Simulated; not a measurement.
Relaxation of BrCl2F3H2OW (10 atoms, charge 0, multiplicity 1), to a largest force component of 0.03 eV/Å in at most 50 steps.

These are results of RKS PBE/def2-SVP, not measurements.

```xyz
10
Properties=species:S:1:pos:R:3
W 0.347 -0.320 -0.334
O -0.242 0.135 2.727
H -1.127 -0.256 2.862
F 1.791 -0.162 -1.519
Cl 0.761 1.793 0.452
F -1.333 -0.509 0.467
Cl -0.068 -2.414 -1.272
F -0.604 0.446 -1.767
Br 1.996 -1.441 1.251
H 0.354 -0.472 3.231
```

Question: Where does it end, and by what steps?

Answer: It did not converge within its limit. The force dipped under the threshold on the way, but the program's further checks kept it going. After 49 steps the energy has fallen by 0.287 eV; H10 moved furthest, 1.46 Å.

```
step  energy less start (eV)  largest force component (eV/Å)  accepted
   0                  0.0000                           0.618       yes
   2                 -0.1638                           1.449       yes
   4                 -0.1910                           1.765        no
   6                 -0.2578                           0.108       yes
   8                 -0.2620                           0.110       yes
  10                 -0.2639                           0.216       yes
  12                 -0.2655                           0.127       yes
  14                 -0.2660                           0.183        no
  16                 -0.2657                           0.271        no
  18                 -0.2674                           0.105       yes
  20                 -0.2678                           0.089       yes
  22                 -0.2686                           0.185       yes
  24                 -0.2696                           0.067       yes
  26                 -0.2688                           0.368        no
  28                 -0.2726                           0.249       yes
  30                 -0.2744                           0.118       yes
  32                 -0.2757                           0.020       yes
  34                 -0.2772                           0.178       yes
  36                 -0.2790                           0.230       yes
  38                 -0.2810                           0.107       yes
  40                 -0.2824                           0.220       yes
  42                 -0.2839                           0.073       yes
  44                 -0.2849                           0.049       yes
  46                 -0.2858                           0.050       yes
  48                 -0.2850                           0.131        no
  49                 -0.2868                           0.070       yes
```

```xyz
10
Properties=species:S:1:pos:R:3
W 0.503 -0.133 -0.523
O -0.256 -0.655 3.418
H -0.828 -0.047 2.911
F 1.750 -0.507 -1.869
Cl 1.034 2.118 -0.621
F -0.850 0.254 0.733
Cl -0.178 -2.354 -0.539
F -0.770 0.183 -1.879
Br 2.132 -0.537 1.237
H -0.662 -1.523 3.230
```

The run took 3.5 min on 4 threads of Intel(R) Xeon(R) Platinum 8259CL CPU @ 2.50GHz (Skylake/Cascade Lake) (shared host), peak memory 0.31 GiB.
